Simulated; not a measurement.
All-electron atom: Ra II in [Rn] 5f0.5 7s0.5 (fractional occupations, a model configuration).

Calculated with a radial shooting solver on a logarithmic mesh with Libxc functionals: Dirac Kohn-Sham, PBEsol, spin-unpolarised, spherical densities, finite nucleus; open shells fill j = l - 1/2 first; Fermi nuclear charge, rms radius 5.7211 fm.

Energy parts (eV):
part                       energy
total                  -681157.59
kinetic                 814938.26
electron-nucleus      -1740967.05
Hartree                 256708.93
exchange-correlation    -11837.72

Orbitals (lengths in bohr, moments of r in powers of bohr; <r^-3> diverges for s and p1/2; r(90%) holds 90 % of the orbital's charge):
orbital,occ.,eigenvalue (eV),<r^4>,<r^-3>,r(90%),small-component weight
1s1/2,2,-103871.2,2.480e-07,-,0.0269,1.15e-01
2s1/2,2,-19075.76,0.00003440,-,0.0954,2.68e-02
2p1/2,2,-18382.89,0.00001989,-,0.0829,2.70e-02
2p3/2,4,-15309.54,0.00003510,30070,0.0957,2.32e-02
3s1/2,2,-4734.457,0.001229,-,0.232,9.14e-03
3p1/2,2,-4416.526,0.001049,-,0.224,9.10e-03
3p3/2,4,-3717.032,0.001589,7315,0.248,7.99e-03
3d3/2,4,-3199.446,0.001019,1295,0.223,7.88e-03
3d5/2,6,-3054.317,0.001150,1022,0.229,7.60e-03
4s1/2,2,-1164.477,0.02566,-,0.493,3.25e-03
4p1/2,2,-1022.701,0.02644,-,0.498,3.16e-03
4p3/2,4,-844.5327,0.03888,1878,0.548,2.73e-03
4d3/2,4,-614.7753,0.04221,308.3,0.561,2.52e-03
4d5/2,6,-581.6690,0.04711,237.0,0.577,2.42e-03
4f5/2,6,-280.8164,0.05620,56.30,0.602,2.07e-03
4f7/2,8,-272.5848,0.05939,52.97,0.610,2.03e-03
5s1/2,2,-245.9565,0.5089,-,1.04,9.85e-04
5p1/2,2,-193.1027,0.6335,-,1.10,8.95e-04
5p3/2,4,-153.9301,0.9505,410.2,1.21,7.53e-04
5d3/2,4,-77.0573,1.855,52.71,1.44,5.67e-04
5d5/2,6,-71.5040,2.110,39.87,1.48,5.36e-04
5f5/2,0.5,-2.1467,2263,1.073,8.50,6.99e-05
5f7/2,0,-2.0167,3395,0.8007,9.54,5.55e-05
6s1/2,2,-39.8947,14.52,-,2.40,2.16e-04
6p1/2,2,-25.9650,25.83,-,2.78,1.65e-04
6p3/2,4,-20.3424,42.78,56.69,3.15,1.28e-04
7s1/2,0.5,-7.5529,658.8,-,6.26,3.33e-05

The highest occupied level is 5f5/2 at -2.147 eV. The electron density at the nucleus is 4.428e+06 e/bohr^3. The density falls to 0.001 e/bohr^3 at r = 4.53 bohr. Summed over all electrons, <r^2> = 83.03 bohr^2, which gives a Langevin (diamagnetic) susceptibility term of -65.8 x 10^-6 cm^3/mol.

Run on one thread of a shared host, so times are rough (AMD EPYC 7R43 64-Core Processor): 0.2 s of CPU time, 0.2 s wall, 16 iterations on 2398 mesh points.
